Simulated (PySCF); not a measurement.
This PySCF input asks for the NMR shieldings of `N#CC[C@H]1C[SiH2]CC[Se]1`, C6H11NSeSi; the geometry comes from GFN2-xTB.

```python
import basis_set_exchange as bse
import numpy as np
from pyscf import gto, dft
from pyscf.prop import nmr

atoms = """
N     3.354219   -1.002523    1.718641
C     2.913284   -0.146552    1.102760
C     2.351590    0.917837    0.309377
C     0.879135    0.651351   -0.028449
C     0.678211   -0.682692   -0.729936
Si   -1.116351   -0.955807   -1.310491
C    -2.278964   -0.593206    0.153449
C    -1.964805    0.731139    0.827569
Se   -0.181269    0.758775    1.662397
H     2.933270    1.002188   -0.614857
H     2.447716    1.853828    0.870899
H     0.510120    1.475521   -0.650960
H     0.985060   -1.484433   -0.054338
H     1.353032   -0.729741   -1.589394
H    -1.401061    0.008771   -2.384810
H    -1.286633   -2.335268   -1.764160
H    -2.207911   -1.392394    0.893570
H    -3.317569   -0.571328   -0.183306
H    -2.655228    0.941775    1.648319
H    -2.000993    1.563436    0.120684
"""
names = dict.fromkeys(["N", "C", "Si", "Se", "H"], "pcSseg-1")
basis = {el: gto.basis.parse(bse.get_basis(n, elements=[el], fmt="nwchem")) for el, n in names.items()}
mol = gto.M(atom=atoms, basis=basis, charge=0, verbose=0)
mf = dft.RKS(mol, xc="PBE0")
mf.grids.level = 2
mf.grids.alignment = dft.numint.BLKSIZE   # the property module wants whole blocks of grid points
mf.conv_tol = 1e-9
mf.kernel()

calc = nmr.RKS(mf)   # GIAO
C = mf.mo_coeff
Co = C[:, mf.mo_occ > 0]
resp = mf.gen_response(singlet=True, hermi=2)
def vind(x):   # induced exchange potential for any number of trial vectors
    d = np.einsum("pi,xij,qj->xpq", C, 2 * x.reshape(-1, C.shape[1], Co.shape[1]), Co, optimize=True)
    return np.einsum("xpq,pi,qj->xij", resp(d - d.transpose(0, 2, 1)), C, Co, optimize=True).ravel()
mo1, _ = nmr.rhf.solve_mo1(calc, with_cphf=vind)
sigma = calc.kernel(mo1)
for i, s in enumerate(sigma):   # ppm
    w = np.linalg.eigvalsh((s + s.T) / 2)
    print("%2d %-2s iso %8.1f  s11 %8.1f  s22 %8.1f  s33 %8.1f" % (i, mol.atom_pure_symbol(i), w.mean(), *w))
```

Q: What does it print?

A: 
```
 0 N  iso    -39.7  s11   -214.7  s22   -202.1  s33    297.6
 1 C  iso     65.2  s11    -50.5  s22    -44.4  s33    290.6
 2 C  iso    157.4  s11    143.7  s22    148.4  s33    180.3
 3 C  iso    140.0  s11    120.1  s22    143.3  s33    156.6
 4 C  iso    166.6  s11    144.1  s22    167.5  s33    188.1
 5 Si iso    393.1  s11    372.5  s22    391.4  s33    415.3
 6 C  iso    173.5  s11    148.2  s22    183.0  s33    189.3
 7 C  iso    152.3  s11    136.2  s22    153.2  s33    167.6
 8 Se iso   1399.3  s11    981.1  s22   1452.5  s33   1764.3
 9 H  iso     29.2  s11     24.0  s22     27.4  s33     36.2
10 H  iso     28.9  s11     24.2  s22     27.2  s33     35.3
11 H  iso     28.5  s11     25.6  s22     26.6  s33     33.4
12 H  iso     29.7  s11     26.2  s22     29.2  s33     33.6
13 H  iso     30.7  s11     25.1  s22     28.5  s33     38.5
14 H  iso     27.5  s11     24.1  s22     25.2  s33     33.3
15 H  iso     27.4  s11     23.8  s22     24.7  s33     33.8
16 H  iso     30.4  s11     26.6  s22     28.6  s33     36.2
17 H  iso     30.5  s11     25.0  s22     27.3  s33     39.2
18 H  iso     28.8  s11     21.6  s22     27.2  s33     37.5
19 H  iso     28.6  s11     23.2  s22     27.6  s33     34.9
```

These numbers come from an equivalent density-fitted implementation of the same equations, which agrees with the script to about 0.01 ppm for H and up to a few tenths of a ppm for heavy atoms, so last digits may differ.

Relativistic effects, spin–orbit coupling among them, are left out; they matter for Se and for the light atoms bonded to it.

Size and cost of the density-fitted run: 239 basis functions, 2.3 min wall time on 1 thread of an Arm Neoverse N1, shared host; peak memory 1.1 GiB.
